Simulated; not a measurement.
Results of a calculation; reference values are marked as such.
All-electron atom: Hs8+ in [Rn] 5f14.

Level of theory: Dirac Kohn-Sham, PBE, spin-unpolarised, spherical densities, finite nucleus; Fermi nuclear charge, rms radius 5.97 fm (estimated from 0.836 A^(1/3) + 0.57 fm) (a radial shooting solver on a logarithmic mesh with Libxc functionals).

Energy parts (eV):
| part | energy |
|---|---|
| total | -1165938.35 |
| kinetic | 1600871.20 |
| electron-nucleus | -3159614.29 |
| Hartree | 410470.43 |
| exchange-correlation | -17665.69 |

Orbitals (lengths in bohr, moments of r in powers of bohr; r(90%) holds 90 % of the orbital's charge):
orbital,occ.,eigenvalue (eV),r(90%)
1s1/2,2,-173580.0,0.0199
2s1/2,2,-34729.20,0.0695
2p1/2,2,-33780.45,0.0589
2p3/2,4,-24948.45,0.0759
3s1/2,2,-9279.490,0.169
3p1/2,2,-8820.813,0.161
3p3/2,4,-6703.509,0.192
3d3/2,4,-5983.799,0.171
3d5/2,6,-5605.477,0.179
4s1/2,2,-2664.659,0.351
4p1/2,2,-2443.214,0.349
4p3/2,4,-1849.073,0.407
4d3/2,4,-1503.028,0.405
4d5/2,6,-1403.388,0.420
4f5/2,6,-948.1672,0.405
4f7/2,8,-919.3186,0.412
5s1/2,2,-738.8496,0.687
5p1/2,2,-642.2090,0.707
5p3/2,4,-477.5191,0.825
5d3/2,4,-336.4689,0.898
5d5/2,6,-312.6681,0.936
6s1/2,2,-207.4321,1.42
6p1/2,2,-174.0901,1.53
5f5/2,6,-149.5626,1.18
5f7/2,8,-144.9676,1.21
6p3/2,4,-140.5515,1.80

The highest occupied level is 6p3/2 at -140.55 eV. The electron density at the nucleus is 2.46e+07 e/bohr^3. Summed over all electrons, <r^2> = 32.60 bohr^2, which gives a Langevin (diamagnetic) susceptibility term of -25.8 x 10^-6 cm^3/mol. For comparison, the ionisation energy in NIST's Atomic Spectra Database is 160 eV (theoretical). In exact Kohn-Sham theory the highest level is minus the ionisation energy, but local and semilocal functionals leave it too shallow, through self-interaction and a potential that decays too fast; potentials with the right tail come closer.

Run time: the run behind this took 0.18 s on one thread (processor not recorded).
